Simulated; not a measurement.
Values are calculated unless marked as measured or tabulated.
The oxygen ion O3+, 5 electrons, occupied as [He] 2s2 2p1.

Code: a radial shooting solver on a logarithmic mesh with Libxc functionals. Model: non-relativistic Kohn-Sham, exchange-only r2SCAN, spin-polarised, spherical densities, point nucleus; open shells are filled with parallel spins first; meta-GGA in the generalised Kohn-Sham scheme.

Energy parts (hartree):
total: -71.03047
kinetic: 71.03047
electron-nucleus: -157.14677
Hartree: 21.64791
exchange: -6.56208

Orbitals (lengths in bohr, moments of r in powers of bohr; <r^-3> diverges for s and p1/2; r(max) is where P^2 peaks):
orbital  occ.  eigenvalue (hartree)     <r^4>  r(max)    <r^2>  <r^-3>
1s up       1             -21.75654  0.007504  0.1294  0.05348       -
1s down     1             -21.70056  0.007351  0.1292  0.05304       -
2s up       1              -2.99665     2.155  0.8056    1.113       -
2s down     1              -2.83433     2.349  0.8173    1.159       -
2p up       1              -2.40596     2.134  0.7087    1.033   8.391
2p down     0              -2.23632     2.413  0.7295    1.097   7.977

The highest occupied level is 2p up at -65.470 eV. The electron density at the nucleus is 318.9 e/bohr^3. Virial ratio -V/T = 2.00000. Summed over all electrons, <r^2> = 3.411 bohr^2, which gives a Langevin (diamagnetic) susceptibility term of -2.7 x 10^-6 cm^3/mol. The density falls to 0.001 e/bohr^3 at r = 2.33 bohr. Spin moment in Bohr magnetons: 1. The spin density at the nucleus is 0.0484 e/bohr^3 (1s -0.6288, 2s 0.6771), a Fermi contact field of 2.54 T. For comparison, the ionisation energy in NIST's Atomic Spectra Database is 77.414 eV (measured). In exact Kohn-Sham theory the highest level is minus the ionisation energy, but local and semilocal functionals leave it too shallow, through self-interaction and a potential that decays too fast; potentials with the right tail come closer.

Timing: the calculation behind this needed 0.07 s of wall time on one thread (processor not recorded).
